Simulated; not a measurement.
Input (CCSD(T)/cc-pV(D+d)Z):
A basis named .json is the Basis Set Exchange file of that set.

Input:
```yaml
crystal:
  periodic: [false, false, false]
  atoms:
    - {symbol: Si, position_ang: [-0.74371242, -0.15116740, -0.42968688]}
    - {symbol: C, position_ang: [-2.03954079, 1.09506329, -1.04453355]}
    - {symbol: C, position_ang: [-1.33039214, -0.86899610, 1.20515950]}
    - {symbol: N, position_ang: [0.77737378, 0.58103867, -0.27519270]}
    - {symbol: Si, position_ang: [2.31508204, -0.17003102, 0.44341907]}
    - {symbol: H, position_ang: [-0.81527723, -1.28358912, -1.41919376]}
    - {symbol: H, position_ang: [-3.01645314, 0.62096179, -1.18111045]}
    - {symbol: H, position_ang: [-1.74356362, 1.52610553, -2.00553866]}
    - {symbol: H, position_ang: [-2.15510183, 1.91597253, -0.33143391]}
    - {symbol: H, position_ang: [-2.27357595, -1.41113421, 1.08619775]}
    - {symbol: H, position_ang: [-0.57314040, -1.55206745, 1.59276722]}
    - {symbol: H, position_ang: [-1.46964826, -0.07651259, 1.94514050]}
    - {symbol: H, position_ang: [0.98517361, 1.33087599, -0.91587018]}
    - {symbol: H, position_ang: [1.82225486, -0.34569699, 1.89679918]}
    - {symbol: H, position_ang: [2.01813857, -1.65181168, 0.10258508]}
basis:
  gaussian:
    orbitals: cc-pV_D+d_Z.json
total_charge: -1
magnetization: {spin_polarized: false}
correlation: {method: ccsd_t, electrons: outside_noble_gas}
```

Output:

```
Functional definition: HF
integrals: 0.33 GiB planned
1343 factors; integrals over basis functions are off by at most 9.5e-4 eV
0.78 GiB of device memory are held for the factors and their scratch space
mean field: 0.78 GiB planned
mean field evaluation 1: about -19423.7799 eV, gradient 2.9e1 eV
mean field evaluation 2: about -19423.8574 eV, gradient 2.9e1 eV
mean field evaluation 4: about -19426.5708 eV, gradient 4.5e0 eV
mean field evaluation 8: about -19426.6321 eV, gradient 3.3e-4 eV
mean field evaluation 16: about -19426.5369 eV, gradient 2.2e-1 eV
mean field -19426.63212792 eV, -713.9155628567 hartree, gradient 2.8e-6 eV, S^2 0.000000; 0 other end points of the search recorded, 0 dependent functions left out
13 core orbitals not correlated
reference -19426.63212792 eV, -713.9155628567 hartree; 16, 16 occupied and 109, 109 virtual orbitals, 1343 factors
second order -18.39062249 eV of doubles, -0.00000000 eV of singles
coupled cluster: 1.51 GiB planned
cycle   1  -19.77599207 eV  change    -1.4e0 eV  update   1.0e-1
cycle   2  -20.38016920 eV  change   -6.0e-1 eV  update   3.2e-2
cycle   3  -20.47342310 eV  change   -9.3e-2 eV  update   1.3e-2
cycle   4  -20.46958993 eV  change    3.8e-3 eV  update   3.6e-3
cycle   5  -20.46914413 eV  change    4.5e-4 eV  update   1.4e-3
cycle   6  -20.46902898 eV  change    1.2e-4 eV  update   4.8e-4
cycle   7  -20.46889488 eV  change    1.3e-4 eV  update   1.9e-4
cycle   8  -20.46890320 eV  change   -8.3e-6 eV  update   6.2e-5
cycle   9  -20.46890639 eV  change   -3.2e-6 eV  update   2.1e-5
perturbative correction -0.58516053 eV, -0.0215042527 hartree
Total energy: -19447.68619483 eV, -714.6892855449 hartree
```

It need not be the lowest isomer of its formula. Whether it binds its extra electron was not tested at this geometry.
